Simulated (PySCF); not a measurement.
NICS in one family of compounds.

NICS is the negative of the GIAO shielding at a point without a nucleus: at the ring centre (0) and 1 Å above and below it (1); zz is the component along the ring normal. Level: GIAO PBE0/pcSseg-1 (PySCF, non-relativistic, gas phase) on the GFN2-xTB geometries, one conformer each. Atom numbers follow the mapped SMILES.

Question: Order these rings by mean NICS(1)zz, lowest (most negative) first (ppm).
A. ring C2–O3–C4–C6–C9 in `[CH2:1]=[c:2]1[o:3][c:4](=[CH2:5])[c:6]([CH:7]=[O:8])[c:9]1[SiH3:10]`
B. ring C4–C5–C6–C7 in `[O:1]=[CH:2][c:3]1[c:4]2[cH:5][cH:6][c:7]-2[c:8]1[SiH3:9]`
C. ring C2–C3–C4–C7 in `[CH2:1]=[C:2]1[CH:3]=[C:4]([CH:5]=[O:6])[C:7]1=[CH2:8]`
D. ring C2–C3–C5–C9 in `[CH2:1]=[C:2]1[C:3](=[CH2:4])[C:5]([CH2:6][CH:7]=[O:8])=[C:9]1[SiH3:10]`
E. ring C2–S3–C4–C6–C9 in `[CH2:1]=[c:2]1[s:3][c:4]([SiH3:5])[c:6]([CH:7]=[O:8])[c:9]1=[CH2:10]`

Answer: B (-16.1), A (-6.3), E (-1.1), C (2.0), D (3.5).

| SMILES | ring | NICS(0) | NICS(1) | NICS(1)zz | HOMA | rms pucker (Å) | ring atoms with four or more neighbours |
| --- | --- | --- | --- | --- | --- | --- | --- |
| O=Cc1c2ccc-2c1[SiH3] | 4-membered carbocycle; formal bonds 3 aromatic, 1 single | -0.3 | -8.5 | -16.1 | -1.44 | 0.02 | 0 |
| C=c1oc(=C)c(C=O)c1[SiH3] | 5-membered ring with O; bonds drawn aromatic by RDKit's count | -2.5 | -4.8 | -6.3 | -0.18 | 0.00 | 0 |
| C=c1sc([SiH3])c(C=O)c1=C | 5-membered ring with S; bonds drawn aromatic by RDKit's count | -1.0 | -3.5 | -1.1 | 0.17 | 0.00 | 0 |
| C=C1C=C(C=O)C1=C | 4-membered carbocycle; formal bonds 1 double, 3 single | 3.9 | -2.9 | 2.0 | -0.73 | 0.00 | 0 |
| C=C1C(=C)C(CC=O)=C1[SiH3] | 4-membered carbocycle; formal bonds 1 double, 3 single | 7.5 | -2.6 | 3.5 | -0.78 | 0.00 | 0 |

NICS(0) gives another order. The isotropic NICS(1) gives the same order. Over the 5 rings with a HOMA value its correlation coefficient with NICS(1)zz is 0.47. HOMA uses Krygowski's 1993 parameters. NICS(1) and NICS(1)zz are means over the two faces.

Timing: 5 timed runs behind this (PBE0/pcSseg-1 NMR shielding; inputs of 14 to 20 atoms) needed 42 to 91 s of wall time each (median 77 s), on one thread of Arm Neoverse N1 or Intel Xeon 6975P-C. The hosts were shared with other jobs, which can slow a run.
